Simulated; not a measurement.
Reactions of `OC[SiH](S)Cl`.

Isolated molecules relaxed with PBE0-D4/def2-TZVP; ΔE leaves out vibrations. CCSD(T)/CBS adds triple-zeta CCSD(T) − MP2 to the extrapolated MP2 energy (def2 sets, frozen cores). This one scheme is used for every species. For Ge outer-core shells are correlated without core-valence functions, which leaves a few kJ/mol of doubt a bond. Scalar relativity is left out up to krypton. Each species was taken in one conformer, which may not be the lowest.

(1) Order these by ΔE at CCSD(T)/CBS, lowest first. (Best estimate.)
A. `OC[SiH](S)Cl` + NH₃ → `N[SiH](S)Cl` + CH₃OH
B. `OC[SiH](S)Cl` + `O[SiH2]N[SiH3]` → `OC[SiH](O)S` + `[SiH3]N[SiH2]Cl`
C. `OC[SiH](S)Cl` + HCl → `S[SiH](Cl)Cl` + CH₃OH
D. `OC[SiH](S)Cl` + `NC[SiH2]S` → `N[SiH](S)Cl` + `OCC[SiH2]S`
E. `OC[SiH](S)Cl` + `CF` → `FC[SiH](S)Cl` + CH₃OH
F. `OC[SiH](S)Cl` + `CCCCCCCC` → `C[SiH](S)Cl` + `CCCCCCCCO`
G. `OC[SiH](S)Cl` + `[NH2][GeH3]` → `OC[NH][GeH3]` + `S[SiH2]Cl`

Largest T1 diagnostic: 0.011, for `OC[SiH](O)S`.

Answers

(1) D (-139.6 kJ/mol), C (-102.2 kJ/mol), A (-72.7 kJ/mol), F (-29.5 kJ/mol), B (-2.1 kJ/mol), E (+12.6 kJ/mol), G (+33.9 kJ/mol).

Wall-clock times of runs on species here: PBE0-D4/def2-TZVP vibrational analysis (10 runs), 1.5 s to 2.1 min each. They ran on 2 threads of AMD EPYC 7R13 or Arm Neoverse V2 (where recorded). Some shared hosts; development build.
